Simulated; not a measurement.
A basis-limit estimate, worked out

An elementary step of CH12N2Si, singlet (CH₆Si ([CH3][SiH3]) + NH₃ + NH₃ → SiNH₅ ([NH2][SiH3]) + CH₄ + NH₃; bonds formed: Si1–N7, C2–H8, H6–N9; bonds broken: Si1–C2, H6–N7, H8–N9). “Start” is the structure reached by relaxing down from the saddle towards the reactants; PBE0-D4/def2-TZVP structures. The saddle:

```
16
angstrom
Si -0.6103 0.1970 -0.9868
C 1.3954 -0.5094 -0.8523
H -0.9890 0.3030 -2.4386
H 0.0461 1.5832 -0.8382
H -0.9684 -1.2877 -0.7831
H -0.4838 0.1999 1.5223
N -1.7908 0.6385 0.2984
H 0.8683 -0.2963 0.5408
N 0.4991 -0.1440 1.6938
H 1.6465 -1.5554 -0.6417
H 1.2503 -0.4788 -1.9441
H 2.2507 0.1528 -0.6743
H -2.6094 0.0467 0.3732
H -2.0556 1.6151 0.3430
H 0.4985 -1.0159 2.2087
H 1.0523 0.5515 2.1791
```

Program: an electronic-structure code. Basis: def2-TZVPP and def2-QZVPP. Cores are frozen in the correlated methods.

Energies in eV:

| quantity | saddle | start |
| --- | --- | --- |
| Hartree–Fock, triple zeta (X = 3) | -12044.92506 | -12048.26289 |
| Hartree–Fock, quadruple zeta (X = 4) | -12045.39225 | -12048.72714 |
| MP2 correlation, X = 3 | -22.71136 | -21.68148 |
| MP2 correlation, X = 4 | -24.20043 | -23.15777 |
| CCSD(T) correlation, X = 3 | -25.05722 | -24.14553 |

Q: Work out the barrier at the basis limit: extrapolate Hartree–Fock as E(X) = E∞ + A exp(−7.88 √X) and the MP2 correlation as E(X) = E∞ + B X^−2.97 (the exponents that Neese and Valeev fitted for def2-TZVPP and QZVPP), then add CCSD(T) − MP2 in triple zeta.

A: Each step is linear, so take the differences first (saddle − start): Hartree–Fock 3.33783 (X = 3) and 3.33489 (X = 4); MP2 correlation -1.02988 and -1.04266; CCSD(T) correlation -0.91169.
Two points give E∞ = E(4) + w [E(4) − E(3)], with w = 1/(exp(7.88 (2 − √3)) − 1) = 0.1377 for Hartree–Fock and w = 1/((4/3)^2.97 − 1) = 0.7407 for the correlation.
Hartree–Fock: 3.33489 + 0.1377 × (-0.00294) = 3.3345 eV.
MP2 correlation: -1.04266 + 0.7407 × (-0.01278) = -1.0521 eV.
CCSD(T) − MP2: -0.91169 − (-1.02988) = 0.1182 eV.
Sum: 3.3345 + (-1.0521) + 0.1182 = 2.4006 eV, or 55.36 kcal/mol. Plain CCSD(T) in triple zeta gives 2.4261 eV, so the larger basis shifts the result by -0.0255 eV.

The T1 diagnostic stays at or below 0.010.

Labels in which every atom is bracketed show which atoms are joined, not bond orders.

For scale, one of the runs: CCSD(T)/def2-TZVPP, 303 basis functions, launched by `dft run in.yaml --threads 8 --pin off --events-out ev --progress --plain --max-ram 19148MiB`. Hardware: 8 CPU threads of an Arm Neoverse V2, shared host. Wall time 2.6 min; peak host memory 11 GiB.
